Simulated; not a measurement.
All-electron atom: No45+ in [Kr] 4d10 4f11 (the NIST ground configuration). All-electron calculation, scalar-relativistic Kohn-Sham, exchange-only LDA, spin-polarised, spherical densities, point nucleus; open shells are filled with parallel spins first (spin-orbit coupling, left out, can overturn this in heavy ions). Program: a radial shooting solver on a logarithmic mesh with Libxc functionals.

Radial electron density D(r) = 4 pi r^2 rho(r):

r (bohr),D(r) (e/bohr),spin D(r)
0.001845,74.95,-0.000540
0.002346,92.84,-0.000651
0.002982,111.8,-0.000758
0.003791,129.8,-0.000851
0.004819,144.4,-0.000925
0.006127,152.3,-0.001000
0.007788,151.7,-0.00115
0.009901,143.5,-0.00154
0.01259,133.7,-0.00240
0.016,132.4,-0.00390
0.02034,148.2,-0.00579
0.02586,178.3,-0.00666
0.03287,203.1,-0.00258
0.04179,200.4,0.0179
0.05312,174.4,0.0938
0.06753,162.8,0.351
0.08585,185.1,1.11
0.1091,197.1,2.91
0.1387,158.8,6.18
0.1764,120.8,10.2
0.2242,129.4,12.6
0.285,126.2,10.9
0.3624,73.92,6.22
0.4606,22.79,2.11
0.5856,3.340,0.372
0.7444,0.2017,0.0280
0.9464,0.004132,0.000708

D(r) has 4 maxima, at r = 0.00680, 0.0365, 0.103, 0.251 bohr, and minima at 0.0145, 0.0649, 0.187 bohr, inside which lie 1.80, 10.76, 30.55 electrons.

Timing: the calculation behind this needed 0.24 s on one thread (processor not recorded).
